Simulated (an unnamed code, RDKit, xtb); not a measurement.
System: N-bis(ethenyl)boranyl-N-methylmethanamine, C6H12BN, net charge 0, singlet state. SMILES: C=CB(N(C)C)C=C

Atoms: C1, C2, B3, C4, C5, N6, C7, C8, H9, H10, H11, H12, H13, H14, H15, H16, H17, H18, H19, H20. Bonds: C1-C2, C1-H9, C1-H10, C2-B3, C2-H11, B3-C4, B3-N6, C4-C5, C4-H12, C5-H13, C5-H14, N6-C7, N6-C8, C7-H15, C7-H16, C7-H17, C8-H18, C8-H19, C8-H20.

Optimised bond lengths (Å) and angles (degrees) at several levels: GFN-FF with xtb; UFF with RDKit; GFN1-xTB with xtb; GFN2-xTB with xtb; B3LYP-D3(BJ)/def2-TZVP with the unnamed code.

| coordinate | GFN-FF | UFF | GFN1-xTB | GFN2-xTB | B3LYP-D3(BJ)/def2-TZVP |
|---|---|---|---|---|---|
| C1-C2 | 1.315 | 1.337 | 1.332 | (withheld) | 1.335 |
| C1-H9 | 1.072 | 1.084 | 1.084 | (withheld) | 1.085 |
| C2-B3 | 1.559 | 1.578 | 1.560 | (withheld) | 1.567 |
| C2-H11 | 1.074 | 1.086 | 1.088 | (withheld) | 1.088 |
| B3-C4 | 1.558 | 1.592 | 1.569 | (withheld) | 1.572 |
| B3-N6 | 1.415 | 1.544 | 1.409 | (withheld) | 1.407 |
| C4-C5 | 1.314 | 1.336 | 1.329 | (withheld) | 1.333 |
| C4-H12 | 1.074 | 1.084 | 1.089 | (withheld) | 1.089 |
| C2-C1-H9 | 120.6 | 122.3 | 122.0 | (withheld) | 121.5 |
| C2-C1-H10 | 122.0 | 119.6 | 122.8 | (withheld) | 122.4 |

Task: What belongs in the gaps?

Result: 
- C1-C2, GFN2-xTB: 1.327
- C1-H9, GFN2-xTB: 1.079
- C2-B3, GFN2-xTB: 1.570
- C2-H11, GFN2-xTB: 1.087
- B3-C4, GFN2-xTB: 1.574
- B3-N6, GFN2-xTB: 1.389
- C4-C5, GFN2-xTB: 1.326
- C4-H12, GFN2-xTB: 1.087
- C2-C1-H9, GFN2-xTB: 121.3
- C2-C1-H10, GFN2-xTB: 123.0
